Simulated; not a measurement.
A nudged elastic band was laid between two geometries of C₃H₅LiSi (10 atoms, charge 0, multiplicity 1).

All numbers below come from RKS PBE-D4/STO-3G.

| Item | Value |
| --- | --- |
| movable images | 7 |
| climbing image | yes |
| spring | 5.0 eV/Å² |
| optimiser | quadratic models (default) |
| start path | through a guess of the saddle point |
| force threshold | 0.05 eV/Å |
| iteration limit | 60 |
| end points | relaxed |

Image 0:

```xyz
10
Properties=species:S:1:pos:R:3
Li -0.683 -0.099 -1.844
C -0.028 -0.575 0.120
C 0.158 -1.746 1.057
C 0.053 0.678 -0.101
Si -0.183 2.097 -1.255
H 0.653 -1.416 1.996
H 0.780 -2.534 0.590
H -0.821 -2.196 1.316
H -1.049 3.037 -0.545
H 1.120 2.755 -1.334
```

Image 8:

```xyz
10
Properties=species:S:1:pos:R:3
Li -1.338 0.077 -1.442
C -0.104 -0.554 0.167
C 0.184 -1.753 1.041
C 0.146 0.653 -0.157
Si -0.212 2.105 -1.238
H -0.750 -2.191 1.443
H 0.834 -1.462 1.894
H 0.704 -2.540 0.457
H -0.533 3.200 -0.325
H 1.069 2.465 -1.841
```

(1) What changes between the two ends?

(2) Give the energies along the band, and the barrier.

(3) What is the geometry of the highest image?

(4) What are the harmonic wavenumbers there?

Answers

(1) No bond is made or broken. The dihedral C4–C2–C3–H6 goes from -6 to 132°. The two ends are copies of one structure, up to a mirror image or an exchange of like atoms.

(2) The forces met the threshold. The highest image is number 5 of 0 to 8, 0.99 eV above the ends, which have the same energy within 2 meV. A vibrational analysis at the climbing image gives one clearly imaginary mode, 190i cm⁻¹: a first-order saddle point. Limits of this set-up: minimal basis.

```json
{"image": "0", "path coordinate (Å)": "0.00", "energy (eV)": "0.00", "dihedral C4–C2–C3–H6 (°)": "-6"}
{"image": "1", "path coordinate (Å)": "0.88", "energy (eV)": "0.00", "dihedral C4–C2–C3–H6 (°)": "29"}
{"image": "2", "path coordinate (Å)": "1.77", "energy (eV)": "0.00", "dihedral C4–C2–C3–H6 (°)": "62"}
{"image": "3", "path coordinate (Å)": "2.65", "energy (eV)": "0.00", "dihedral C4–C2–C3–H6 (°)": "96"}
{"image": "4", "path coordinate (Å)": "3.53", "energy (eV)": "0.50", "dihedral C4–C2–C3–H6 (°)": "126"}
{"image": "5", "path coordinate (Å)": "4.42", "energy (eV)": "0.99", "dihedral C4–C2–C3–H6 (°)": "125"}
{"image": "6", "path coordinate (Å)": "4.96", "energy (eV)": "0.96", "dihedral C4–C2–C3–H6 (°)": "126"}
{"image": "7", "path coordinate (Å)": "5.50", "energy (eV)": "0.54", "dihedral C4–C2–C3–H6 (°)": "126"}
{"image": "8", "path coordinate (Å)": "6.04", "energy (eV)": "0.00", "dihedral C4–C2–C3–H6 (°)": "132"}
```

(3) 
```xyz
10
Properties=species:S:1:pos:R:3:forces:R:3
Li -1.242 0.423 -1.313 0.00 0.00 0.00
C -0.089 -0.523 0.192 0.00 -0.01 0.00
C 0.150 -1.751 1.043 0.00 0.00 0.00
C 0.245 0.662 -0.136 0.00 0.02 0.00
Si 0.532 2.374 -0.760 0.01 -0.01 0.00
H -0.767 -2.034 1.597 0.00 0.00 0.00
H 0.962 -1.565 1.778 0.00 0.00 0.00
H 0.441 -2.614 0.410 0.00 0.00 0.00
H -0.841 2.934 -0.584 0.00 0.00 0.00
H 0.608 2.095 -2.225 0.00 0.00 0.00
```

(4) 190i, 26, 122, 242, 279, 377, 404, 487, 589, 751, 854, 1032, 1085, 1100, 1104, 1506, 1613, 1621, 2069, 2328, 2388, 3228, 3382, 3394 cm⁻¹.

The run took 8.9 min on 1 thread of Intel(R) Xeon(R) Platinum 8175M CPU @ 2.50GHz (Skylake/Cascade Lake), with other jobs on the host, peak memory 0.12 GiB.
